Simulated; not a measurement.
Consider the redistribution: `CB(S)Br` + `C[S][Zn][SH]` → `CSB(C)Br` + `[SH][Zn][SH]`.

Isolated molecules relaxed with PBE0-D4/def2-TZVP; ΔE leaves out vibrations. CCSD(T)/CBS adds triple-zeta CCSD(T) − MP2 to the extrapolated MP2 energy (def2 sets, frozen cores). DFT in def2-TZVPP. B3LYP here is the variant with VWN-RPA as its local correlation; programs differ in this. For Br outer-core shells are correlated without core-valence functions, which leaves a few kJ/mol of doubt a bond. Scalar relativity is left out up to krypton. One conformer a species, not always the lowest.

**Question.** Is it downhill or uphill in electronic energy at CCSD(T)/CBS, and by how much? (Estimate.)

**Answer.** The program gave: Downhill: ΔE = -6.3 kcal/mol.

**Question.** What do these levels give: PBE-D4, PBE0-D4, ωB97X-V, ωB97M-V, PBE, B3LYP, MP2/def2-TZVPP, CCSD/def2-TZVPP, HF/def2-QZVPP, SCS-MP2/def2-QZVPP, MP2/CBS(def2), CCSD/CBS(def2)? (Best estimate.)

**Answer.** Computed: PBE-D4 -5.7, PBE0-D4 -6.0, ωB97X-V -6.0, ωB97M-V -6.1, PBE -5.3, B3LYP -5.0, MP2/def2-TZVPP -6.5, CCSD/def2-TZVPP -6.1, HF/def2-QZVPP -5.3, SCS-MP2/def2-QZVPP -6.0, MP2/CBS(def2) -6.5, CCSD/CBS(def2) -6.1 kcal/mol.

Largest T1 diagnostic among the species: 0.014.

In def2-TZVPP, CCSD(T) changes the Hartree–Fock value by −1.0 kcal/mol (the triples alone add −0.2 kcal/mol) and MP2 by −1.2 kcal/mol.

Wall times of runs on species here (5 to 11 atoms): PBE-D4/def2-TZVPP single point (4 runs), 2.1 to 7.5 s each on 2 to 4 threads; CCSD(T)/def2-TZVPP single point (2 runs), 12 s to 4 min each on 2 to 4 threads, plus one NVIDIA H100 GPU for one of the runs. They ran on AMD EPYC 7R13 or Arm Neoverse V2 (where recorded). Some hosts and some GPUs were shared with other jobs. The program was a development build.
